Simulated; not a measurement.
Values are calculated unless marked as measured or tabulated.
Effect of the nuclear size on neutral einsteinium, [Rn] 5f11 7s2. Level of theory: Dirac Kohn-Sham, LDA (Slater exchange, Perdew-Wang correlation), spin-unpolarised, spherical densities, finite nucleus; open shells are shared between the two j in proportion to 2j + 1; Fermi nuclear charge, rms radius 5.85 fm (a radial shooting solver on a logarithmic mesh with Libxc functionals). The rms radius is varied about that value; shifts are against it.

rms radius (fm)  total energy shift (eV)  density at nucleus (e/bohr^3)  1s1/2 shift (meV)  2s1/2 shift (meV)  6s1/2 shift (meV)  6p1/2 shift (meV)  7s1/2 shift (meV)  5f7/2 shift (meV)  7p1/2 (empty) shift (meV)
5.0548                              -183                      1.231e+07             -69200             -12600              -42.2             -0.097              -1.89               5.94                       1.23
5.5287                             -75.1                      1.159e+07             -28400              -5170              -17.3             -0.043             -0.777               2.44                      0.503
5.8505                                 0                      1.115e+07              0.000              0.000              0.000              0.000              0.000              0.000                      0.000
6.2834                               103                      1.063e+07              39000               7100               23.8              0.067               1.07              -3.35                     -0.690
7.2429                               340                      9.651e+06             129000              23400               78.3              0.250               3.51              -11.0                      -2.27

Slopes of the eigenvalues against <r^2> in GHz/fm^2, as finite differences over the two radii next to the reference (eigenvalue slopes, not the field-shift constants of lines): 1s1/2 1830000, 2s1/2 333000, 6s1/2 1120, 6p1/2 2.98, 7s1/2 50.0, 5f7/2 -157, 7p1/2 (empty) -32.4.

Cost: 5 timed runs behind this took 0.21 to 0.24 s of wall time each (median 0.21 s), on one thread (processor not recorded).
